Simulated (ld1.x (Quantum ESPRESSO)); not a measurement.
PW91 PAW dataset for thorium, scalar-relativistic all-electron reference.

ld1.x (Quantum ESPRESSO) 7.5 was run on this input:

```
&input
   title='Th', zed=90., rel=1, dft='PW91', iswitch=3,
   config='[Rn] 5f0 6d2 7s2 7p0',
   nld=4, rlderiv=4.70, eminld=-4.0, emaxld=5.0, deld=0.02
 /
 &inputp
   pseudotype=3, lpaw=.true., tm=.true., lloc=-1, rcloc=3.60,
   nlcc=.false.,
   which_augfun='PSQ', rmatch_augfun_nc=.true.,
   file_pseudopw='Th.UPF', file_wfcaegen='ae.wfc', file_wfcncgen='nc.wfc', file_beta='beta', file_chi='chi', file_wfcusgen='us.wfc'
 /
8
7S  1  0   2.00   0.00  2.90  3.15  0.0
7S  1  0   0.00   1.30  2.90  3.15  0.0
6P  2  1   6.00   0.00  2.40  2.50  0.0
7P  3  1   0.00   0.00  2.40  2.50  0.0
6D  3  2   2.00   0.00  3.40  4.35  0.0
6D  3  2   0.00   0.10  3.40  4.35  0.0
5F  4  3   0.00   0.00  1.20  1.40  0.0
5F  4  3   0.00   3.70  1.20  1.40  0.0
 &test
   configts(1)='5f0 6p6 6d2 7s2 7p0'
 /
```

Command:

```bash
ld1.x < Th.in > Th.out
```

The program printed (shortened: banner, matrices, multipoles, cross overlaps and the repeated all-electron block are left out):

```
[... start of the log left out ...]

      Integrated core pseudo-charge :  10.15
      Wfc-us  7S rcutus= 3.159  Estimated cut-off energy=    12.12 Ry
      Wfc-us  7S rcutus= 3.159  Estimated cut-off energy=     6.56 Ry
      Wfc-us  6P rcutus= 2.522  Estimated cut-off energy=    13.15 Ry
      Wfc-us  7P rcutus= 2.522  Estimated cut-off energy=    22.39 Ry
      Wfc-us  6D rcutus= 4.372  Estimated cut-off energy=     6.18 Ry
      Wfc-us  6D rcutus= 4.372  Estimated cut-off energy=    10.24 Ry
      Wfc-us  5F rcutus= 1.384  Estimated cut-off energy=    80.58 Ry
      Wfc-us  5F rcutus= 1.384  Estimated cut-off energy=   102.84 Ry

     Required augmentation: PSQ   radius:    4.350000

     Q pseudized with Bessel functions
     Expected ecutrho=     439.7245 due to l1=  3   l2=  3

     Estimated PAW energy = -947.030984 Ryd

     ------------------- End of pseudopotential generation -------------------

     Computing logarithmic derivative in   4.68310

       Warning: n=1, l=0 expected 0 nodes, found 1
       Setting wfc to zero for this iteration
       (This warning will only be printed once per wavefunction)

       Zero norm: self consistency problem; state:  4 (l=  0, j=0.0)

 %%%%%%%%%%%%%%%%%%%%%%%%%%%%%%%%%%%%%%%%%%%%%%%%%%%%%%%%%%%%%%%%%%%%%%%%%%%%%%
     Error in routine new_paw_hamiltonian (1):
     negative rho
 %%%%%%%%%%%%%%%%%%%%%%%%%%%%%%%%%%%%%%%%%%%%%%%%%%%%%%%%%%%%%%%%%%%%%%%%%%%%%%

     stopping ...
```

The run stopped because the pseudo-density turned negative during the self-consistent test, most likely because a state had been found with a wrong node count and its wave set to zero before.

The run took about 0.61 s on one core of a shared server CPU.
